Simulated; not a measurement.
Computed with an electronic-structure code on PBE0-D4/def2-TZVP structures; ΔE is electronic, products minus reactants. CBS: MP2 limit from def2 TZ/QZ plus the TZ coupled-cluster correction, frozen cores. DFT in def2-TZVPP. B3LYP here is the variant with VWN-RPA as its local correlation; programs differ in this. For As outer-core shells are correlated without core-valence functions, which leaves a few kJ/mol of doubt a bond. Scalar relativity is left out up to krypton. Each species was taken in one conformer, which may not be the lowest.

Consider the substitution at a C–C bond: `CCCCC(CC)CO` + `N[AsH2]` → `OCN[AsH2]` + `CCCCCCC`.

`CCCCC(CC)CO`:

```xyz
27

C     2.747   -1.277   -1.596
C     1.283   -1.683   -1.655
C     0.310   -0.561   -1.313
C     0.395   -0.090    0.129
C    -0.527    1.076    0.470
C    -2.015    0.782    0.261
C    -2.557   -0.409    1.037
C    -0.264    1.579    1.884
O     1.055    2.046    2.079
H     3.048   -0.980   -0.589
H     3.398   -2.099   -1.903
H     2.945   -0.431   -2.262
H     1.110   -2.527   -0.977
H     1.056   -2.053   -2.661
H    -0.707   -0.904   -1.529
H     0.491    0.289   -1.984
H     1.417    0.217    0.363
H     0.178   -0.932    0.799
H    -0.275    1.907   -0.210
H    -2.200    0.627   -0.806
H    -2.584    1.678    0.532
H    -3.626   -0.534    0.851
H    -2.065   -1.340    0.747
H    -2.427   -0.290    2.115
H    -0.995    2.361    2.137
H    -0.394    0.769    2.606
H     1.204    2.777    1.474
```

`N[AsH2]`:

```xyz
6

N    -0.761    0.409   -0.412
As    0.153   -0.923    0.496
H    -0.215    1.235   -0.613
H    -1.144    0.051   -1.276
H     0.372   -0.112    1.767
H     1.596   -0.661    0.038
```

`OCN[AsH2]`:

```xyz
10

O     0.158   -1.933   -0.726
C    -0.289   -0.639   -0.435
N     0.784    0.165    0.098
As    0.390    1.818    0.832
H     0.572   -2.274    0.073
H    -0.699   -0.254   -1.378
H    -1.097   -0.639    0.311
H     1.538    0.249   -0.573
H    -0.578    1.270    1.875
H    -0.778    2.237   -0.077
```

`CCCCCCC`:

Z-matrix (Å, degrees):
```
C
C 1 1.520
H 1 1.093 2 111.2
H 1 1.092 2 111.9 3 120.1
H 1 1.094 2 111.0 3 -119.8
C 2 1.523 1 114.1 3 176.7
H 2 1.095 1 109.0 3 54.8
H 2 1.097 1 109.5 3 -60.7
C 6 1.520 2 114.5 1 64.8
H 6 1.098 2 109.2 1 -57.9
H 6 1.096 2 109.0 1 -173.3
C 9 1.519 6 113.1 2 177.1
H 9 1.096 6 110.0 2 -60.8
H 9 1.098 6 109.2 2 55.1
C 12 1.520 9 113.5 6 -179.9
H 12 1.098 9 109.3 6 57.9
H 12 1.098 9 109.4 6 -57.6
C 15 1.519 12 113.1 9 180.0
H 15 1.096 12 109.2 9 -57.7
H 15 1.096 12 109.1 9 57.7
H 18 1.094 15 111.1 12 -59.7
H 18 1.094 15 111.1 12 59.8
H 18 1.092 15 111.7 12 -179.9
```

```json
{"level": "PBE-D4", "ΔE (kcal/mol)": "-0.4", "difference from CCSD(T)/CBS": "-1.5"}
{"level": "r2SCAN-D4", "ΔE (kcal/mol)": "0.0", "difference from CCSD(T)/CBS": "-1.1"}
{"level": "PBE0-D4", "ΔE (kcal/mol)": "0.1", "difference from CCSD(T)/CBS": "-1.0"}
{"level": "B3LYP-D4", "ΔE (kcal/mol)": "-0.3", "difference from CCSD(T)/CBS": "-1.4"}
{"level": "ωB97X-V", "ΔE (kcal/mol)": "0.8", "difference from CCSD(T)/CBS": "-0.3"}
{"level": "ωB97M-V", "ΔE (kcal/mol)": "1.2", "difference from CCSD(T)/CBS": "0.1"}
{"level": "B2PLYP", "ΔE (kcal/mol)": "-1.0", "difference from CCSD(T)/CBS": "-2.1"}
{"level": "PBE", "ΔE (kcal/mol)": "-1.9", "difference from CCSD(T)/CBS": "-3.0"}
{"level": "r2SCAN", "ΔE (kcal/mol)": "-0.6", "difference from CCSD(T)/CBS": "-1.7"}
{"level": "PBE0", "ΔE (kcal/mol)": "-1.2", "difference from CCSD(T)/CBS": "-2.3"}
{"level": "B3LYP", "ΔE (kcal/mol)": "-2.4", "difference from CCSD(T)/CBS": "-3.5"}
{"level": "HF/def2-TZVPP", "ΔE (kcal/mol)": "-2.8", "difference from CCSD(T)/CBS": "-3.9"}
{"level": "MP2/def2-TZVPP", "ΔE (kcal/mol)": "1.5", "difference from CCSD(T)/CBS": "0.4"}
{"level": "SCS-MP2/def2-TZVPP", "ΔE (kcal/mol)": "0.6", "difference from CCSD(T)/CBS": "-0.5"}
{"level": "CCSD/def2-TZVPP", "ΔE (kcal/mol)": "0.8", "difference from CCSD(T)/CBS": "-0.3"}
{"level": "CCSD(T)/def2-TZVPP", "ΔE (kcal/mol)": "1.1", "difference from CCSD(T)/CBS": "0.0"}
{"level": "HF/def2-QZVPP", "ΔE (kcal/mol)": "-2.9", "difference from CCSD(T)/CBS": "-4.0"}
{"level": "MP2/def2-QZVPP", "ΔE (kcal/mol)": "1.5", "difference from CCSD(T)/CBS": "0.4"}
{"level": "SCS-MP2/def2-QZVPP", "ΔE (kcal/mol)": "0.6", "difference from CCSD(T)/CBS": "-0.5"}
{"level": "HF/CBS(def2)", "ΔE (kcal/mol)": "-2.9", "difference from CCSD(T)/CBS": "-4.0"}
{"level": "MP2/CBS(def2)", "ΔE (kcal/mol)": "1.5", "difference from CCSD(T)/CBS": "0.4"}
{"level": "CCSD/CBS(def2)", "ΔE (kcal/mol)": "0.7", "difference from CCSD(T)/CBS": "-0.4"}
{"level": "CCSD(T)/CBS", "ΔE (kcal/mol)": "1.1", "difference from CCSD(T)/CBS": "0"}
```

Largest T1 diagnostic among the species: 0.011.

The D4 term adds +2.2 kcal/mol with B3LYP and +1.4 kcal/mol with PBE0; it sums over pairs of atoms, weighted by their polarisabilities, and B3LYP, whose exchange is more repulsive, gets the larger term. In def2-TZVPP, CCSD(T) changes the Hartree–Fock value by +4.0 kcal/mol (the triples alone add +0.4 kcal/mol) and MP2 changes it by +4.3 kcal/mol.

CCSD(T)/CBS has its own doubt, a few kJ/mol and more with outer-core shells, so smaller differences from it don't rank the levels.

Wall-clock times of runs on species here (6 to 27 atoms): PBE0-D4/def2-TZVPP single point (4 runs), 1.3 to 5.5 s each on 2 to 4 threads, plus one NVIDIA H100 GPU for 2 of the runs; r2SCAN-D4/def2-TZVPP single point (4 runs), 3 to 4.9 s each on 2 to 4 threads, plus one NVIDIA H100 GPU for 2 of the runs; B97M-V/def2-TZVPP single point (3 runs), 3.6 to 8.5 s each on 2 to 4 threads, plus one NVIDIA H100 GPU for 2 of the runs; wB97M-V/def2-TZVPP single point (4 runs), 4 to 11 s each on 2 to 4 threads, plus one NVIDIA H100 GPU for 2 of the runs; PBE0-D4/def2-TZVP relaxation (4 runs), 14 to 26 s each on 2 to 4 threads, plus one NVIDIA H100 GPU for 2 of the runs; CCSD(T)/def2-TZVPP single point (4 runs), 14 s to 2 min each on 2 to 4 threads, plus one NVIDIA H100 GPU for 2 of the runs. They ran on various AMD EPYC and Intel Xeon processors (where recorded). Some hosts and some GPUs were shared with other jobs. The program was a development build.
